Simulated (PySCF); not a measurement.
Predicted microwave data (PySCF, PBE0-D3(BJ)/def2-SVP geometry optimisation, gas phase) for one isomer of C3H10Si2:

- Rotational constants: A = 3481, B = 1926, C = 1376 MHz
- Dipole components: |μa| = 0.80 D, |μb| = 0.62 D, |μc| = 0.31 D
- Inertial defect: -40.35 u·Å²
- κ: -0.48

Question: Which candidate fits, each taken in the one conformer that was computed?
A. `[CH2:1]1[CH2:2][SiH2:3][SiH2:4][CH2:5]1` with C5–C1–C2–Si3 52°, C1–C2–Si3–Si4 -26°, C2–Si3–Si4–C5 0°, Si3–Si4–C5–C1 26°
B. `[CH2:1]=[CH:2][Si@@H:3]([CH3:4])[SiH3:5]` with C1–C2–Si3–C4 128°
C. `C/C([SiH3])=C\[SiH3]`
D. `C[SiH]1C[SiH2]C1`

Answer: B. It is C=C[Si@@H](C)[SiH3], an asymmetric top, point group C1. The candidates at the same level (rigid rotor, commonest isotopes):

| SMILES | A (MHz) | B (MHz) | C (MHz) | μa (D) | μb (D) | μc (D) | Δ (u·Å²) | point group | rotor |
| --- | --- | --- | --- | --- | --- | --- | --- | --- | --- |
| C1C[SiH2][SiH2]C1 | 3584 | 3229 | 1878 | 0.00 | 1.09 | 0.21 | -28.33 | Cs | asymmetric top |
| C=C[Si@@H](C)[SiH3] | 3481 | 1926 | 1376 | 0.80 | 0.62 | 0.31 | -40.35 | C1 | asymmetric top |
| C/C([SiH3])=C\[SiH3] | 6504 | 1386 | 1182 | 0.31 | 0.52 | 0.01 | -14.88 | near Cs | near-prolate asymmetric top |
| C[SiH]1C[SiH2]C1 | 5391 | 2185 | 1917 | 0.69 | 0.00 | 0.25 | -61.44 | – | asymmetric top |

`C/C([SiH3])=C\[SiH3]` has A 87 % too high; `C1C[SiH2][SiH2]C1` has B 68 % too high; `C[SiH]1C[SiH2]C1` has A 55 % too high. No structure here is proved a minimum.

Timing: 4 timed runs behind this (PBE0-D3(BJ)/def2-SVP geometry optimisation; inputs of 15 atoms) needed 27 to 60 s of wall time each, on one thread of various Arm Neoverse processors. The hosts were shared, so the times are rough.
